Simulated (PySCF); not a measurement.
The third ionisation energy along the halogens

Calculated with PySCF 2.14 from differences of total energies of unrestricted determinants, without spin-orbit coupling. Values in eV. The last column holds reference values (NIST; (s) semi-empirical, (t) theoretical, else measured). Unmarked ones compare directly (S terms, centres of terms, or small fine structure); those marked * lie between the lowest fine-structure levels and include a spin-orbit shift.

```tsv
element	configurations	UHF	LDA	r2SCAN	MP2 (valence and next inner shell)	CCSD (valence and next inner shell)	CCSD(T) (valence)	reference
F (x2c-TZVPPall with one added diffuse shell each of s, p, d type, spin-free X2C)	[He] 2s2 2p3 → [He] 2s2 2p2	62.247	63.178	63.166	62.832	62.616	62.598	62.708 (s) *
Cl (x2c-TZVPPall with one added diffuse shell each of s, p, d type, spin-free X2C)	[Ne] 3s2 3p3 → [Ne] 3s2 3p2	38.950	39.659	39.825	39.625	39.540	39.565	39.8 ± 0.11 (s) *
Br (x2c-TZVPPall with one added diffuse shell each of s, p, d type, spin-free X2C)	[Ar] 3d10 4s2 4p3 → [Ar] 3d10 4s2 4p2	34.646	35.313	35.456	35.247	35.174	n/a	34.871 ± 0.019 *
I (x2c-TZVPPall with one added diffuse shell each of s, p, d, f type, spin-free X2C)	[Kr] 4d10 5s2 5p3 → [Kr] 4d10 5s2 5p2	29.839	30.479	30.518	30.471	30.342	30.241	29.57 ± 0.025 *
At (x2c-TZVPPall with one added diffuse shell each of s, p, d, f type, spin-free X2C)	[Xe] 4f14 5d10 6s2 6p3 → [Xe] 4f14 5d10 6s2 6p2	28.267	28.897	28.908	28.851	28.729	28.649	26.58 ± 0.05 (s) *
```

For At a determinant mixes LS terms or the coupling is close to jj, so these rows are model values.

"Valence" correlates the outer s and p shells and, in groups 3 to 12 and the f block, the outer d or f shell, open or full, or the next shell where the ion has no valence electron left; the wider scheme adds the next inner shell.
